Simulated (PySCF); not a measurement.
An unknown shows these calculated signals:

$^{1}$H NMR (400 MHz, computed): δ 7.39 (m, 1H), 5.66 (m, 2H), 5.03 (m, 2H).

$^{13}$C{$^{1}$H} NMR (computed): δ 174.3 (C), 150.7 (CH), 142.2 (C), 84.3 (CH2), 73.9 (CH2).

PySCF 2.14 calculation with NMR shieldings at PBE0/pcSseg-1/GIAO and GFN2-xTB geometry; one conformer, isolated molecule, fast rotation and ring inversion assumed for equivalent nuclei, non-relativistic.

Scale: $^{1}$H (σref 31.72) and $^{13}$C (σref 186.93) vs TMS (reference shieldings calculated alike).

Which of these does the molecule contain: a non-aromatic C=C double bond, an ester, a benzene ring, a Si–H bond, an NH or NH2 group?

Answers


- A non-aromatic C=C double bond: yes.
- An ester: yes (δC 174.3).
- A benzene ring: no.
- A Si–H bond: no.
- An NH or NH2 group: no.

The data belong to `O=C1OCC=C1CF`, C$_{5}$H$_{5}$FO$_{2}$; they needn't prove each group on their own.

Carbon signals by region: 1 in the far downfield region (above 160 ppm), 2 in the sp2 and nitrile region (100–160 ppm), 2 at 50–100 ppm. Above 160 ppm: 174.3, ester carbonyl carbon.

Splittings by $^{19}$F in the carbon and heteronuclear signals aren't shown, as no couplings were computed. Shifts are as computed. Against solution values, carbons near 30 ppm lie about +3 ppm off and those near 130 ppm about +5 ppm. Of 1211 compounds with measured shifts, 218 miss one by over three times the rms of a fit or turn the order of signals round; such compounds aren't used in these exercises. No couplings were computed; multiplicities are counted from neighbouring protons, with m where these are inequivalent, close in shift, in a saturated or five-membered ring or joined by F or P, and br s for small geminal =CH2 splittings.

The PBE0/pcSseg-1 NMR shielding run behind this (13 atoms in its input) needed 18 s (wall time) on one thread of Arm Neoverse V1, with a peak memory of 0.68 GiB. The host was shared, so the time is rough.
